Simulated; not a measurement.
Values are calculated unless marked as measured or tabulated.
Mc0.25+, 114.75 electrons, occupied as [Rn] 5f14 6d10 7s1.75 7p3 (fractional occupations, a model configuration).

Code: a radial shooting solver on a logarithmic mesh with Libxc functionals. Model: Dirac Kohn-Sham, BLYP, spin-unpolarised, spherical densities, point nucleus; open shells fill j = l - 1/2 first.

Energy parts (hartree):
total: -51225.2712
kinetic: 78346.8645
electron-nucleus: -146815.3294
Hartree: 17993.5009
exchange-correlation: -750.3072

Orbitals (lengths in bohr, moments of r in powers of bohr; r(max) is where P^2 peaks):
| orbital | occ. | eigenvalue (hartree) | r(max) | <r> | <r^4> | <1/r> |
|---|---|---|---|---|---|---|
| 1s1/2 | 2 | -7651.836 | 0.004770 | 0.009182 | 5.047e-08 | 209.4 |
| 2s1/2 | 2 | -1577.340 | 0.03245 | 0.03775 | 5.931e-06 | 56.60 |
| 2p1/2 | 2 | -1527.276 | 0.02079 | 0.02917 | 3.090e-06 | 56.01 |
| 2p3/2 | 4 | -1058.267 | 0.03350 | 0.04325 | 0.00001039 | 29.68 |
| 3s1/2 | 2 | -424.9720 | 0.09428 | 0.1009 | 0.0002174 | 19.40 |
| 3p1/2 | 2 | -403.2360 | 0.08579 | 0.09337 | 0.0001764 | 19.15 |
| 3p3/2 | 4 | -289.1412 | 0.1103 | 0.1185 | 0.0004219 | 12.14 |
| 3d3/2 | 4 | -259.8279 | 0.08316 | 0.1008 | 0.0002520 | 12.04 |
| 3d5/2 | 6 | -241.2532 | 0.08900 | 0.1075 | 0.0003116 | 11.09 |
| 4s1/2 | 2 | -123.1513 | 0.2094 | 0.2169 | 0.004087 | 8.135 |
| 4p1/2 | 2 | -112.9764 | 0.2043 | 0.2129 | 0.003958 | 7.964 |
| 4p3/2 | 4 | -80.17204 | 0.2489 | 0.2584 | 0.008333 | 5.595 |
| 4d3/2 | 4 | -65.82680 | 0.2349 | 0.2495 | 0.007807 | 5.427 |
| 4d5/2 | 6 | -60.75493 | 0.2460 | 0.2612 | 0.009269 | 5.088 |
| 4f5/2 | 6 | -41.96748 | 0.2002 | 0.2402 | 0.007415 | 4.879 |
| 4f7/2 | 8 | -40.46214 | 0.2049 | 0.2456 | 0.008028 | 4.754 |
| 5s1/2 | 2 | -32.97013 | 0.4162 | 0.4274 | 0.05809 | 3.736 |
| 5p1/2 | 2 | -28.47546 | 0.4203 | 0.4346 | 0.06354 | 3.599 |
| 5p3/2 | 4 | -18.89380 | 0.5032 | 0.5225 | 0.1318 | 2.685 |
| 5d3/2 | 4 | -12.78293 | 0.5177 | 0.5491 | 0.1697 | 2.486 |
| 5d5/2 | 6 | -11.46985 | 0.5401 | 0.5743 | 0.2028 | 2.346 |
| 5f5/2 | 6 | -4.19867 | 0.5730 | 0.6506 | 0.3900 | 1.996 |
| 5f7/2 | 8 | -3.90747 | 0.5849 | 0.6660 | 0.4292 | 1.943 |
| 6s1/2 | 2 | -6.51766 | 0.8152 | 0.8592 | 0.9398 | 1.677 |
| 6p1/2 | 2 | -4.86345 | 0.8539 | 0.9132 | 1.231 | 1.553 |
| 6p3/2 | 4 | -2.72823 | 1.045 | 1.138 | 3.016 | 1.164 |
| 6d3/2 | 4 | -0.89938 | 1.219 | 1.424 | 8.670 | 0.9161 |
| 6d5/2 | 6 | -0.71942 | 1.291 | 1.529 | 11.87 | 0.8482 |
| 7s1/2 | 1.75 | -0.69957 | 1.807 | 2.060 | 34.40 | 0.6347 |
| 7p1/2 | 2 | -0.33923 | 2.095 | 2.522 | 86.88 | 0.5122 |
| 7p3/2 | 1 | -0.15145 | 2.916 | 3.645 | 406.2 | 0.3442 |

The highest occupied level is 7p3/2 at -4.121 eV. Summed over all electrons, <r^2> = 88.14 bohr^2, which gives a Langevin (diamagnetic) susceptibility term of -69.8 x 10^-6 cm^3/mol. The density falls to 0.001 e/bohr^3 at r = 4.64 bohr.

Timing: the calculation behind this took 0.27 s (wall time) on one thread (processor not recorded).
